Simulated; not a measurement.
Task: Neutral darmstadtium, 110 electrons, occupied as [Rn] 5f14 6d8 7s1 7p1 (a chosen configuration; the ground configuration is not known). Calculated with a radial shooting solver on a logarithmic mesh with Libxc functionals: scalar-relativistic Kohn-Sham, SCAN, spin-polarised, spherical densities, finite nucleus; open shells are filled with parallel spins first (spin-orbit coupling, left out, can overturn this in heavy ions); meta-GGA in the generalised Kohn-Sham scheme; Fermi nuclear charge, rms radius 6.05 fm (estimated from 0.836 A^(1/3) + 0.57 fm). Some entries of the table are withheld. Estimate them.

orbital  occ.  eigenvalue (Ry)  <1/r> (bohr^-1)
1s up       1        -13457.45            178.5
1s down     1        -13457.45            178.5
2s up       1        -2718.234            42.20
2s down     1        -2718.230            42.20
2p up       3        -2068.699            30.61
2p down     3        -2068.695            30.61
3s up       1        -725.9359            15.11
3s down     1        -725.9337            15.11
3p up       3        -551.7747            11.97
3p down     3        -551.7723            11.97
3d up       5        -441.5086            10.80
3d down     5        -441.5045            10.80
4s up       1        -205.6328            6.600
4s down     1        -205.6266            6.600
4p up       3        -149.1540            5.431
4p down     3        -149.1494            5.431
4d up       5        -106.9869            4.861
4d down     5        -106.9808            4.861
4f up       7        -67.32924            4.501
4f down     7        -67.32265            4.501
5s up       1        -52.17437            3.105
5s down     1        -52.16238            3.104
5p up       3        -33.58790            2.565
5p down     3        -33.58086            2.565
5d up       5        -18.35031            2.190
5d down     5        -18.34174            2.190
6s up       1         -8.91005            1.387
6s down     1         -8.85579            1.390
5f up       7         -4.40356            1.731
5f down     7         -4.38052            1.734
6p up       3         -4.16939            1.059
6p down     3         -4.09534            1.060
7s up       1              (1)           0.4909
6d up       5         -0.69244              (2)
6d down     3         -0.58583              (3)
7p up       1              (4)           0.3071

Result: 
(1) 7s up eigenvalue (Ry): -0.80255
(2) 6d up <1/r> (bohr^-1): 0.6923
(3) 6d down <1/r> (bohr^-1): 0.7035
(4) 7p up eigenvalue (Ry): -0.19198

Cost: the run behind this took 0.33 s of wall time on one thread (processor not recorded).
